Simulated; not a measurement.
Tc40+, 3 electrons, occupied as [He] 3d1 (not the ground configuration).

Calculated with a radial shooting solver on a logarithmic mesh with Libxc functionals: scalar-relativistic Kohn-Sham, SCAN, spin-unpolarised, spherical densities, finite nucleus; meta-GGA in the generalised Kohn-Sham scheme; Fermi nuclear charge, rms radius 4.4112 fm; without spin polarisation the odd electron is poorly described.

Energy parts (eV):
total: -53399.210
kinetic: 56090.469
electron-nucleus: -110506.717
Hartree: 1802.742
exchange-correlation: -785.703

Orbitals (lengths in bohr, moments of r in powers of bohr):
orbital	occ.	eigenvalue (eV)	<r^2>
1s	2	-24682.61	0.001560
3d	1	-2497.506	0.07455

The highest occupied level is 3d at -2497.5 eV. Summed over all electrons, <r^2> = 0.07767 bohr^2, which gives a Langevin (diamagnetic) susceptibility term of -0.0615 x 10^-6 cm^3/mol.

Timing: the calculation behind this took 0.03 s of wall time on one thread (processor not recorded).
